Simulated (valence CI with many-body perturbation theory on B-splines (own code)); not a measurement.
# Db XCIII: E2, M1 decay

Method: valence CI with perturbative core correlation (CI+MBPT): three valence electrons over a frozen Dirac-Fock core [Ne], radial functions for each j: 11 s, 11 p, 10 d, 8 f, 5 g, 2 h, with the one-electron correlation potential Σ1 (screened to all orders), the two-electron term Σ2, the three-electron term Σ3, Breit, model QED; selected single and double excitations, second order for the rest, scaled by the run's own slope (own B-spline code, finite nucleus).

No measured spectrum was set against this ion. As an estimate, large intervals hold to a few tenths of a per cent, small ones and those within an open d or f shell to about a per cent.

Lines 1 to 30 of 30 in falling wavelength, among levels below 9111.1 eV, chosen from the decays that carry over 1 % of a level's rate. Wavelengths and rates use the calculated energies. Electric multipoles are in the length gauge with retardation, E1 and E2 with the static RPA response of the core. M1 uses the relativistic operator with retardation. Weak lines are less certain than strong ones. Lines between different terms over intervals too small for the method are left out, as are lines whose strength nearly cancels. The highest levels of a list are the least certain.

Levels are named by their leading jj configuration (3d3/2^4 stands for four electrons in 3d with j = 3/2), which in mixed levels can hold well under half, so a name can repeat and another be missing. Letters in brackets count levels of one name in rising energy.

| λ vac (nm) | Upper | Lower | Type | A (s⁻¹) | Branch % |
| --- | --- | --- | --- | --- | --- |
| 0.6042 | (3s 3p3/2 3d5/2) J=9/2 | (3s 3p1/2 3d5/2) J=7/2 | M1 | 3.81e+10 | 85.0 |
| 0.6042 | (3s 3p3/2 3d5/2) J=9/2 | (3s 3p1/2 3d5/2) J=7/2 | E2 | 1.97e+09 | 4.4 |
| 0.6030 | (3s 3p1/2 3p3/2) J=3/2 [a] | (3s 3p1/2^2) J=1/2 | M1 | 3.97e+10 | 6.7 |
| 0.5969 | (3s 3p3/2 3d5/2) J=9/2 | (3s 3p1/2 3d5/2) J=5/2 [a] | E2 | 3.76e+09 | 8.4 |
| 0.5944 | (3s 3p1/2 3p3/2) J=5/2 | (3s 3p1/2^2) J=1/2 | E2 | 5.06e+09 | 11.3 |
| 0.5879 | (3s^2 3p3/2) J=3/2 | (3s^2 3p1/2) J=1/2 | M1 | 3.83e+10 | 47.7 |
| 0.5879 | (3s^2 3p3/2) J=3/2 | (3s^2 3p1/2) J=1/2 | E2 | 6.24e+09 | 7.8 |
| 0.4616 | (3s 3p1/2 3d3/2) J=3/2 [a] | (3s^2 3p1/2) J=1/2 | E2 | 3.44e+09 | 3.0 |
| 0.4561 | (3s 3p1/2 3d3/2) J=5/2 | (3s^2 3p1/2) J=1/2 | E2 | 1.38e+10 | 17.9 |
| 0.4514 | (3p1/2^2 3d3/2) J=3/2 | (3s 3p1/2^2) J=1/2 | E2 | 2.14e+10 | 5.9 |
| 0.3935 | (3p1/2 3d3/2 3d5/2) J=7/2 [a] | (3s 3p1/2 3d3/2) J=5/2 | E2 | 2.81e+10 | 1.3 |
| 0.3927 | (3p1/2 3d5/2^2) J=3/2 | (3s 3p1/2 3d5/2) J=3/2 | E2 | 4.77e+10 | 1.1 |
| 0.3921 | (3s 3d5/2^2) J=7/2 | (3s^2 3d5/2) J=5/2 | E2 | 8.92e+10 | 1.6 |
| 0.3916 | (3p1/2 3d5/2^2) J=5/2 | (3s 3p1/2 3d5/2) J=5/2 [b] | E2 | 5.76e+10 | 1.5 |
| 0.3914 | (3p1/2 3d5/2^2) J=9/2 | (3s 3p1/2 3d5/2) J=7/2 | E2 | 5.30e+10 | 1.6 |
| 0.3912 | (3s 3p1/2 3d5/2) J=5/2 [b] | (3s^2 3p1/2) J=1/2 | E2 | 5.00e+10 | 2.6 |
| 0.3910 | (3s 3d5/2^2) J=3/2 | (3s^2 3d5/2) J=5/2 | E2 | 7.48e+10 | 1.2 |
| 0.3909 | (3p1/2 3d3/2 3d5/2) J=9/2 | (3s 3p1/2 3d3/2) J=5/2 | E2 | 4.07e+10 | 2.2 |
| 0.3907 | (3s 3p1/2 3d5/2) J=3/2 | (3s^2 3p1/2) J=1/2 | E2 | 5.46e+10 | 1.4 |
| 0.3895 | (3p1/2^2 3d5/2) J=5/2 | (3s 3p1/2^2) J=1/2 | E2 | 4.31e+10 | 2.2 |
| 0.3894 | (3p1/2 3d5/2^2) J=7/2 | (3s 3p1/2 3d5/2) J=5/2 [a] | E2 | 5.35e+10 | 1.4 |
| 0.3892 | (3s 3p3/2 3d5/2) J=1/2 | (3s^2 3p3/2) J=3/2 | E2 | 5.46e+10 | 1.3 |
| 0.3877 | (3p1/2 3d3/2 3d5/2) J=3/2 [a] | (3s 3p1/2 3d3/2) J=3/2 [a] | E2 | 3.40e+10 | 1.1 |
| 0.3870 | (3p1/2 3d3/2 3d5/2) J=1/2 | (3s 3p1/2 3d3/2) J=3/2 [a] | E2 | 3.83e+10 | 1.7 |
| 0.3868 | (3p1/2 3d5/2^2) J=1/2 | (3s 3p1/2 3d5/2) J=5/2 [b] | E2 | 4.97e+10 | 1.0 |
| 0.2236 | (3s^2 4p1/2) J=1/2 | (3s^2 3p3/2) J=3/2 | E2 | 1.84e+12 | 1.5 |
| 0.1939 | (3s^2 4p3/2) J=3/2 | (3s^2 3p3/2) J=3/2 | E2 | 1.04e+12 | 1.5 |
| 0.1458 | (3s^2 4p3/2) J=3/2 | (3s^2 3p1/2) J=1/2 | E2 | 1.09e+12 | 1.5 |
| 0.1395 | (3s^2 4f5/2) J=5/2 | (3s^2 3p1/2) J=1/2 | E2 | 1.29e+13 | 1.2 |
| 0.1366 | (3s 3p1/2 4d5/2) J=3/2 | (3s^2 3p1/2) J=1/2 | E2 | 4.03e+12 | 1.0 |

Time and hardware: the run behind this took 81 s on one thread of Intel Xeon Platinum 8559C (Emerald Rapids). The host was shared, so the time is rough.
